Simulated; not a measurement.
Z-matrix (Å, degrees):
```
C
C 1 1.525
H 1 1.094 2 111.1
H 1 1.092 2 110.8 3 -119.7
H 1 1.092 2 111.4 3 120.1
Si 2 1.892 1 110.7 3 -62.0
C 2 1.511 1 112.9 3 61.3
H 2 1.097 1 109.3 3 -178.4
H 6 1.488 2 110.7 1 -178.1
H 6 1.486 2 109.4 1 -57.7
H 6 1.489 2 109.9 1 61.9
Cl 7 1.797 2 112.7 1 62.9
H 7 1.090 2 112.1 1 -178.3
H 7 1.091 2 111.6 1 -56.0
```

Charge 0, multiplicity 1.

List the PBE/def2-TZVPP orbital energies in eV. (An estimate is asked.)

The program gave: Occupied: -2738.69, -1779.58, -270.59, -269.40, -268.95, -249.23, -190.00, -189.72, -189.72, -137.36, -94.09, -94.09, -94.08, -21.43, -19.26, -16.92, -14.73, -13.15, -11.86, -10.81, -10.74, -10.01, -9.08, -8.96, -8.44, -8.31, -7.48, -6.98, -6.90. Lowest empty: -0.64, -0.29, 0.38, 0.65, 1.13, 1.38, 1.44, 1.50.
